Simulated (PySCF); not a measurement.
Vertical ionisation of several complexes

Computed with PySCF 2.14.0, PBE0, def2-SVP on the ligands and scalar-relativistic core potentials on the metal (def2; Stuttgart 1997 for actinides; CRENBL for Ra), no spin-orbit coupling, vacuum. One electron is taken off at the relaxed geometry; the lower of the one or two spin states computed is given. Charges are Mulliken's.

| compound | state | point group | M–first ligand (Å) | ionisation energy (eV) | −ε(HOMO) (eV) | state after | change of charge on M (e) | spin on M after (e) |
| --- | --- | --- | --- | --- | --- | --- | --- | --- |
| HgCl2 | singlet | D∞h | 2.282 | 11.02 | 8.72 | doublet | 0.24 | -0.01 |
| TlF | singlet | C∞v | 2.095 | 10.12 | 7.59 | doublet | 0.63 | 0.37 |
| AcOF | singlet | Cs | 1.966 | 8.25 | 6.15 | doublet | 0.67 | 0.12 |
| LaSF | singlet | Cs | 2.438 | 7.85 | 5.78 | doublet | 0.53 | 0.02 |

(1) What follows for compound AcH3(H2O), state singlet, point group Cs, M–first ligand (Å) 2.217?

One start shape was tried for each compound. Distances are means of the shortest metal–ligand contacts. Open shells may have lower solutions than those found. Where the spin on M lies well between 0 and 1 the hole is shared, which such functionals overdo.

Answers

(1) ionisation energy (eV): 7.84, −ε(HOMO) (eV): 5.86, state after: doublet, change of charge on M (e): 0.56, spin on M after (e): 0.08.

Cost: 15 timed runs behind this (inputs of 2 to 7 atoms) took 0.2 to 54 s of wall time each (median 4.3 s), on 2 threads of various Arm Neoverse and Intel Xeon processors. The hosts were shared with other jobs.
